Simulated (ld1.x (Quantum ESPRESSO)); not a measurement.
**Scattering properties, TM semilocal potential for indium**

In, norm-conserving Troullier–Martins (semilocal form), made with ld1.x (Quantum ESPRESSO) 7.5 (PBE, scalar-relativistic). Core [Ar] 3d10 4s2, reference 4p6 4d10 5s1.75 5p1.25. Waves: 4p (bound): rc 1.25 bohr; 4d (bound): rc 1.65 bohr; 5s (bound): rc 2.35 bohr. Local part: the s channel. Core correction: a·sin(br)/r model core inside 1.05 bohr.

Occupied shells without a wave of their own: 5p. They enter only through the test configuration that unscreens the potential, and ld1.x also counts them in the model core charge.

The phase is arctan(r·u′/u) with u = r·R(r), unwrapped; energies in Ry, scanned from -8 to 5 Ry. A pole is an energy at which the radial function vanishes at the test radius. The pseudo phase is shifted by a multiple of π to meet the all-electron one at the reference energy, and phase errors are pseudo minus all-electron; the curves can meet again beyond the range given. Levels narrower than the energy grid can be missing from the lists of poles. n/a: not evaluated, since a narrow level or a reset projector energy made the automatic matching unsafe.

| channel | radius (bohr) | reference energy (Ry) | poles, all-electron | poles, pseudo | unbroken range about the reference energy with phases within 0.05 rad | phase error 1 Ry above the reference energy (rad) |
| --- | --- | --- | --- | --- | --- | --- |
| s | 2.56 | -0.62 | 1.16 | 1.07 | below 2.5 | -0.005 |
| p | 2.56 | -5.77 | 2.46 | 2.30 | n/a | n/a |
| d | 2.56 | -1.40 | -1.27, 4.82 | -1.27, 4.95 | below 1.5 | +0.001 |

ld1.x takes every shell without a wave as core, so the model core holds the 5p electrons as well and exchange and correlation see them twice. This cancels in the reference configuration, but the file is broken for other ones, and its errors say nothing about a proper core correction.

Phases in the p channel:

| E (Ry) | all-electron | pseudo |
| --- | --- | --- |
| -8.00 | 1.425 | 1.425 |
| -7.76 | 1.422 | 1.422 |
| -7.52 | 1.419 | 1.419 |
| -7.28 | 1.416 | 1.416 |
| -7.04 | 1.413 | 1.413 |
| -6.80 | 1.409 | 1.409 |
| -6.56 | 1.405 | 1.405 |
| -6.32 | 1.399 | 1.399 |
| -6.08 | 1.389 | 1.389 |
| -5.84 | 1.325 | 1.325 |
| -5.60 | -1.726 | -1.726 |
| -5.36 | -1.742 | -1.742 |
| -5.12 | -1.750 | -1.750 |
| -4.88 | -1.757 | -1.757 |
| -4.64 | -1.764 | -1.764 |
| -4.40 | -1.771 | -1.771 |
| -4.16 | -1.778 | -1.778 |
| -3.92 | -1.786 | -1.786 |
| -3.68 | -1.794 | -1.795 |
| -3.44 | -1.804 | -1.804 |
| -3.20 | -1.815 | -1.815 |
| -2.96 | -1.828 | -1.828 |
| -2.72 | -1.842 | -1.842 |
| -2.48 | -1.859 | -1.859 |
| -2.24 | -1.879 | -1.879 |
| -2.00 | -1.903 | -1.904 |
| -1.76 | -1.933 | -1.934 |
| -1.52 | -1.971 | -1.973 |
| -1.28 | -2.021 | -2.025 |
| -1.04 | -2.091 | -2.098 |
| -0.80 | -2.193 | -2.205 |
| -0.56 | -2.353 | -2.376 |
| -0.32 | -2.622 | -2.668 |
| -0.08 | -3.061 | -3.140 |
| 0.16 | -3.593 | -3.677 |
| 0.40 | -3.997 | -4.058 |
| 0.64 | -4.240 | -4.281 |
| 0.88 | -4.387 | -4.417 |
| 1.12 | -4.483 | -4.507 |
| 1.36 | -4.550 | -4.570 |
| 1.60 | -4.600 | -4.618 |
| 1.84 | -4.639 | -4.656 |
| 2.08 | -4.671 | -4.687 |
| 2.32 | -4.698 | -4.714 |
| 2.56 | -4.722 | -4.739 |
| 2.80 | -4.744 | -4.761 |
| 3.04 | -4.764 | -4.783 |
| 3.28 | -4.784 | -4.804 |
| 3.52 | -4.804 | -4.826 |
| 3.76 | -4.824 | -4.849 |
| 4.00 | -4.845 | -4.875 |
| 4.24 | -4.868 | -4.904 |
| 4.48 | -4.894 | -4.939 |
| 4.72 | -4.925 | -4.982 |
| 4.96 | -4.961 | -5.038 |

The calculation behind this took 1.9 s on one thread (processor not recorded).
